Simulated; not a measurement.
Species: Rn+. Configuration: [Hg] 6p5 (the NIST ground configuration).

Method: scalar-relativistic Kohn-Sham, BLYP, spin-polarised, spherical densities, finite nucleus; open shells are filled with parallel spins first (spin-orbit coupling, left out, can overturn this in heavy ions); Fermi nuclear charge, rms radius 5.6915 fm; computed with a radial shooting solver on a logarithmic mesh with Libxc functionals.

Energy parts (Ry):
total: -47096.1922
kinetic: 53967.0934
electron-nucleus: -118066.1931
Hartree: 17843.4157
exchange-correlation: -840.5082

Orbitals (lengths in bohr, moments of r in powers of bohr; r(max) is where P^2 peaks; r(90%) holds 90 % of the orbital's charge):
orbital,occ.,eigenvalue (Ry),<r^2>,r(90%),r(max)
1s up,1,-7244.756,0.0003153,0.0277,0.009128
1s down,1,-7244.754,0.0003153,0.0277,0.009128
2s up,1,-1319.963,0.004753,0.0985,0.05343
2s down,1,-1319.962,0.004753,0.0985,0.05343
2p up,3,-1119.919,0.004118,0.0947,0.04490
2p down,3,-1119.917,0.004118,0.0947,0.04490
3s up,1,-324.2319,0.03048,0.239,0.1508
3s down,1,-324.2308,0.03048,0.239,0.1508
3p up,3,-267.6382,0.03196,0.248,0.1519
3p down,3,-267.6370,0.03196,0.248,0.1519
3d up,5,-213.2720,0.02651,0.233,0.1239
3d down,5,-213.2709,0.02651,0.233,0.1239
4s up,1,-77.78719,0.1435,0.511,0.3375
4s down,1,-77.78544,0.1435,0.511,0.3375
4p up,3,-59.24925,0.1654,0.552,0.3576
4p down,3,-59.24742,0.1654,0.552,0.3576
4d up,5,-38.84349,0.1832,0.592,0.3621
4d down,5,-38.84146,0.1832,0.592,0.3621
4f up,7,-16.60120,0.1963,0.639,0.3206
4f down,7,-16.59896,0.1963,0.639,0.3206
5s up,1,-15.48373,0.6610,1.09,0.7195
5s down,1,-15.47894,0.6610,1.09,0.7195
5p up,3,-10.06632,0.8521,1.25,0.8004
5p down,3,-10.06166,0.8516,1.25,0.8005
5d up,5,-4.07466,1.327,1.59,0.9350
5d down,5,-4.06582,1.321,1.59,0.9348
6s up,1,-2.26705,3.786,2.64,1.639
6s down,1,-2.22852,3.776,2.64,1.634
6p up,3,-1.17888,6.257,3.45,2.021
6p down,2,-1.13704,6.339,3.48,2.019

The highest occupied level is 6p down at -15.470 eV. The spin density at the nucleus is -5.648 e/bohr^3 (1s -0.563, 2s 0.183, 3s 0.201, 4s 0.112, 5s 0.431, 6s -6.013). For comparison, the ionisation energy in NIST's Atomic Spectra Database is 19.0 eV (theoretical). In exact Kohn-Sham theory the highest level is minus the ionisation energy, but local and semilocal functionals leave it too shallow, through self-interaction and a potential that decays too fast; potentials with the right tail come closer. Summed over all electrons, <r^2> = 65.10 bohr^2, which gives a Langevin (diamagnetic) susceptibility term of -51.6 x 10^-6 cm^3/mol. The density falls to 0.001 e/bohr^3 at r = 4.29 bohr. The electron density at the nucleus is 4.096e+06 e/bohr^3 (large components only). Spin moment in Bohr magnetons: 1.

Run time: the calculation behind this took 0.42 s (wall time) on one thread (processor not recorded).
